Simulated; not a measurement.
All-electron atom: the cerium ion Ce2+ in [Kr] 4d10 4f2 5s1 5p6 6p1 (not the ground configuration).

Method: Dirac Kohn-Sham, PBEsol, spin-unpolarised, spherical densities, finite nucleus; open shells fill j = l - 1/2 first; Fermi nuclear charge, rms radius 4.8771 fm; computed with a radial shooting solver on a logarithmic mesh with Libxc functionals.

Energy parts (hartree):
| part | energy |
|---|---|
| total | -8859.2848 |
| kinetic | 9502.8526 |
| electron-nucleus | -21555.1348 |
| Hartree | 3399.3410 |
| exchange-correlation | -206.3435 |

Orbitals (lengths in bohr, moments of r in powers of bohr):
| orbital | occ. | eigenvalue (hartree) | <r^4> | small-component weight |
|---|---|---|---|---|
| 1s1/2 | 2 | -1478.317 | 1.778e-06 | 4.61e-02 |
| 2s1/2 | 2 | -237.0209 | 0.0002925 | 1.00e-02 |
| 2p1/2 | 2 | -223.8547 | 0.0001839 | 1.00e-02 |
| 2p3/2 | 4 | -207.4519 | 0.0002293 | 9.44e-03 |
| 3s1/2 | 2 | -51.36524 | 0.01193 | 3.06e-03 |
| 3p1/2 | 2 | -45.78426 | 0.01110 | 3.01e-03 |
| 3p3/2 | 4 | -42.56034 | 0.01312 | 2.84e-03 |
| 3d3/2 | 4 | -32.79054 | 0.01004 | 2.72e-03 |
| 3d5/2 | 6 | -32.09759 | 0.01058 | 2.67e-03 |
| 4s1/2 | 2 | -10.75537 | 0.3093 | 9.42e-04 |
| 4p1/2 | 2 | -8.68568 | 0.3640 | 8.75e-04 |
| 4p3/2 | 4 | -7.99653 | 0.4289 | 8.20e-04 |
| 4d3/2 | 4 | -4.60043 | 0.6731 | 6.73e-04 |
| 4d5/2 | 6 | -4.48051 | 0.7097 | 6.59e-04 |
| 4f5/2 | 2 | -0.71593 | 7.189 | 3.27e-04 |
| 4f7/2 | 0 | -0.70447 | 7.520 | 3.22e-04 |
| 5s1/2 | 1 | -2.05198 | 9.744 | 2.09e-04 |
| 5p1/2 | 2 | -1.48581 | 15.60 | 1.69e-04 |
| 5p3/2 | 4 | -1.38322 | 18.54 | 1.56e-04 |
| 5d3/2 | 0 | -0.63363 | 78.52 | 8.29e-05 |
| 5d5/2 | 0 | -0.62318 | 82.88 | 8.08e-05 |
| 5f5/2 | 0 | -0.19978 | 2161 | 1.81e-05 |
| 5f7/2 | 0 | -0.19937 | 2180 | 1.82e-05 |
| 6s1/2 | 0 | -0.56306 | 304.8 | 4.31e-05 |
| 6p1/2 | 1 | -0.43306 | 552.4 | 3.24e-05 |
| 6p3/2 | 0 | -0.41690 | 625.0 | 3.06e-05 |

The highest occupied level is 6p1/2 at -11.784 eV. The configuration is held as typed, so some empty levels lie below it. The density falls to 0.001 e/bohr^3 at r = 4.71 bohr. The electron density at the nucleus is 3.822e+05 e/bohr^3.

Run time: the calculation behind this took 0.19 s of wall time on one thread (processor not recorded).
